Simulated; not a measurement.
Ds5+, configuration [Rn] 5f(5/2: 6, 7/2: 7) 6d(3/2: 4, 5/2: 2) (not the ground configuration).

Calculated with a radial shooting solver on a logarithmic mesh with Libxc functionals: Dirac Kohn-Sham, BLYP, spin-unpolarised, spherical densities, finite nucleus; Fermi nuclear charge, rms radius 6.05 fm (estimated from 0.836 A^(1/3) + 0.57 fm).

Energy parts (hartree):
total: -45056.0513
kinetic: 63026.2497
electron-nucleus: -123324.5114
Hartree: 15918.8898
exchange-correlation: -676.6795

Orbitals (lengths in bohr, moments of r in powers of bohr; <r^-3> diverges for s and p1/2; r(max) is where P^2 peaks):
[
 {"orbital": "1s1/2", "occ.": "2", "eigenvalue (hartree)": "-6698.433", "r(max)": "0.005544", "<1/r>": "177.5", "<r>": "0.01017", "<r^-3>": "-"},
 {"orbital": "2s1/2", "occ.": "2", "eigenvalue (hartree)": "-1350.624", "r(max)": "0.03588", "<1/r>": "47.26", "<r>": "0.04172", "<r^-3>": "-"},
 {"orbital": "2p1/2", "occ.": "2", "eigenvalue (hartree)": "-1315.485", "r(max)": "0.02367", "<1/r>": "47.81", "<r>": "0.03253", "<r^-3>": "-"},
 {"orbital": "2p3/2", "occ.": "4", "eigenvalue (hartree)": "-955.8492", "r(max)": "0.03533", "<1/r>": "28.14", "<r>": "0.04556", "<r^-3>": "69090"},
 {"orbital": "3s1/2", "occ.": "2", "eigenvalue (hartree)": "-361.5921", "r(max)": "0.1030", "<1/r>": "16.64", "<r>": "0.1103", "<r^-3>": "-"},
 {"orbital": "3p1/2", "occ.": "2", "eigenvalue (hartree)": "-344.3298", "r(max)": "0.09383", "<1/r>": "16.67", "<r>": "0.1021", "<r^-3>": "-"},
 {"orbital": "3p3/2", "occ.": "4", "eigenvalue (hartree)": "-257.7700", "r(max)": "0.1165", "<1/r>": "11.44", "<r>": "0.1253", "<r^-3>": "18610"},
 {"orbital": "3d3/2", "occ.": "4", "eigenvalue (hartree)": "-230.5101", "r(max)": "0.08816", "<1/r>": "11.34", "<r>": "0.1069", "<r^-3>": "3368"},
 {"orbital": "3d5/2", "occ.": "6", "eigenvalue (hartree)": "-215.3727", "r(max)": "0.09374", "<1/r>": "10.53", "<r>": "0.1133", "<r^-3>": "2277"},
 {"orbital": "4s1/2", "occ.": "2", "eigenvalue (hartree)": "-103.7561", "r(max)": "0.2282", "<1/r>": "7.088", "<r>": "0.2368", "<r^-3>": "-"},
 {"orbital": "4p1/2", "occ.": "2", "eigenvalue (hartree)": "-95.33521", "r(max)": "0.2224", "<1/r>": "7.013", "<r>": "0.2323", "<r^-3>": "-"},
 {"orbital": "4p3/2", "occ.": "4", "eigenvalue (hartree)": "-70.86351", "r(max)": "0.2640", "<1/r>": "5.230", "<r>": "0.2750", "<r^-3>": "5407"},
 {"orbital": "4d3/2", "occ.": "4", "eigenvalue (hartree)": "-57.68905", "r(max)": "0.2500", "<1/r>": "5.062", "<r>": "0.2666", "<r^-3>": "954.1"},
 {"orbital": "4d5/2", "occ.": "6", "eigenvalue (hartree)": "-53.65814", "r(max)": "0.2609", "<1/r>": "4.774", "<r>": "0.2781", "<r^-3>": "622.1"},
 {"orbital": "4f5/2", "occ.": "6", "eigenvalue (hartree)": "-36.34865", "r(max)": "0.2138", "<1/r>": "4.558", "<r>": "0.2576", "<r^-3>": "168.2"},
 {"orbital": "4f7/2", "occ.": "8", "eigenvalue (hartree)": "-35.17189", "r(max)": "0.2184", "<1/r>": "4.450", "<r>": "0.2630", "<r^-3>": "152.9"},
 {"orbital": "5s1/2", "occ.": "2", "eigenvalue (hartree)": "-28.07546", "r(max)": "0.4559", "<1/r>": "3.269", "<r>": "0.4703", "<r^-3>": "-"},
 {"orbital": "5p1/2", "occ.": "2", "eigenvalue (hartree)": "-24.34818", "r(max)": "0.4605", "<1/r>": "3.167", "<r>": "0.4785", "<r^-3>": "-"},
 {"orbital": "5p3/2", "occ.": "4", "eigenvalue (hartree)": "-17.43395", "r(max)": "0.5392", "<1/r>": "2.477", "<r>": "0.5629", "<r^-3>": "1521"},
 {"orbital": "5d3/2", "occ.": "4", "eigenvalue (hartree)": "-11.98117", "r(max)": "0.5589", "<1/r>": "2.273", "<r>": "0.5976", "<r^-3>": "241.0"},
 {"orbital": "5d5/2", "occ.": "6", "eigenvalue (hartree)": "-10.98693", "r(max)": "0.5815", "<1/r>": "2.155", "<r>": "0.6233", "<r^-3>": "153.9"},
 {"orbital": "6s1/2", "occ.": "2", "eigenvalue (hartree)": "-6.69624", "r(max)": "0.9088", "<1/r>": "1.449", "<r>": "0.9659", "<r^-3>": "-"},
 {"orbital": "6p1/2", "occ.": "2", "eigenvalue (hartree)": "-5.37448", "r(max)": "0.9561", "<1/r>": "1.341", "<r>": "1.032", "<r^-3>": "-"},
 {"orbital": "5f5/2", "occ.": "6", "eigenvalue (hartree)": "-4.60540", "r(max)": "0.6315", "<1/r>": "1.775", "<r>": "0.7328", "<r^-3>": "30.09"},
 {"orbital": "5f7/2", "occ.": "7", "eigenvalue (hartree)": "-4.40216", "r(max)": "0.6441", "<1/r>": "1.730", "<r>": "0.7498", "<r^-3>": "26.85"},
 {"orbital": "6p3/2", "occ.": "4", "eigenvalue (hartree)": "-3.93907", "r(max)": "1.144", "<1/r>": "1.053", "<r>": "1.246", "<r^-3>": "299.7"},
 {"orbital": "6d3/2", "occ.": "4", "eigenvalue (hartree)": "-2.37754", "r(max)": "1.353", "<1/r>": "0.8364", "<r>": "1.537", "<r^-3>": "33.53"},
 {"orbital": "6d5/2", "occ.": "2", "eigenvalue (hartree)": "-2.24211", "r(max)": "1.421", "<1/r>": "0.7914", "<r>": "1.614", "<r^-3>": "20.82"}
]

The highest occupied level is 6d5/2 at -61.011 eV. The electron density at the nucleus is 2.918e+07 e/bohr^3.

The run behind this needed 0.49 s on one thread (processor not recorded).
